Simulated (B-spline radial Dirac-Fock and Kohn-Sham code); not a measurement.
## Radiative decay of the 3d5/2 hole in Am

System: the free americium atom, [Rn] 5f9 (an excited configuration).

Input of the calculation (task.json; shells as n, l, electrons):

```json
{"items": [{
  "Z": 95,
  "q": 0,
  "cfg": [[1, 0, 2], [2, 0, 2], [2, 1, 6], [3, 0, 2], [3, 1, 6], [3, 2, 10], [4, 0, 2], [4, 1, 6], [4, 2, 10], [4, 3, 14], [5, 0, 2], [5, 1, 6], [5, 2, 10], [5, 3, 9], [6, 0, 2], [6, 1, 6]],
  "A": 243,
  "rrms": 5.9048,
  "do": ["binding", "quiet", "decay"],
  "holes": ["K", "L1", "L2", "L3", "M1", "M2", "M3", "M4", "M5", "N1", "N2", "N3", "N4", "N5", "N6", "N7"]
}]}
```

Run with: `python xray_run.py task.json out`

Method: one-electron (LDA, Dirac) transition rates at Dirac-Fock energies. Computed with a radial B-spline solver.

```
 line  multipole  energy (eV)  width (meV)  share (%)
  Mζ1         E1       2723.2         5.45       2.62
  Mα2         E1       3431.7         9.30       4.47
  Mα1         E1       3444.8          182       87.5
M5-O3         E1       3661.4         1.29      0.621
M5-P3         E1       3869.0        0.173     0.0832
M5-O6         E1       3889.1        0.488      0.234
M5-O7         E1       3891.3         9.15       4.40
```

The listed lines hold 100.0 % of the radiative rate. The radiative width is 0.208 eV in the length form and 0.209 eV in the velocity form; the two differ because the transition energies are not eigenvalue differences of the potential that gave the orbitals.
